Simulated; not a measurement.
Reaction (redistribution): `N[Si@H](F)S[Si@@H](N)Cl` + `CO[SiH](N)F` → `N[Si@@H](F)O[Si@@H](N)F` + `CS[SiH](N)Cl`

Gas-phase electronic energies from the program, PBE0-D4/def2-TZVP geometries. CCSD(T)/CBS is the MP2 limit (def2-TZVPP, def2-QZVPP) plus CCSD(T) − MP2 in def2-TZVPP, frozen cores. DFT in def2-TZVPP. B3LYP here is the variant with VWN-RPA as its local correlation; programs differ in this. One conformer a species, not always the lowest.

```csv
level,ΔE (kJ/mol)
B3LYP-D4,-103.5
r2SCAN,-103.2
HF/CBS(def2),-123.1
CCSD/CBS(def2),-112.7
```

Problem. What does CCSD(T)/CBS give? (Estimate.)

Solution. The program gave: -109.9 kJ/mol. The listed levels differ from it by 6.4, 6.7, -13.2, -2.8 kJ/mol.

Largest T1 diagnostic among the species: 0.011.

In def2-TZVPP, CCSD(T) changes the Hartree–Fock value by +11.4 kJ/mol (the triples alone add +2.8 kJ/mol) and MP2 changes it by +9.7 kJ/mol. From PBE to PBE0 (25 % exact exchange), in def2-TZVPP and without D4, ΔE moves by −5.1 kJ/mol.

CCSD(T)/CBS has its own doubt, a few kJ/mol and more with outer-core shells, so smaller differences from it don't rank the levels.

Wall-clock times of runs on species here: PBE0-D4/def2-TZVP vibrational analysis (2 runs), 87 s to 2.6 min each. They ran on 4 threads of Arm Neoverse V2 (where recorded). Some shared hosts; development build.
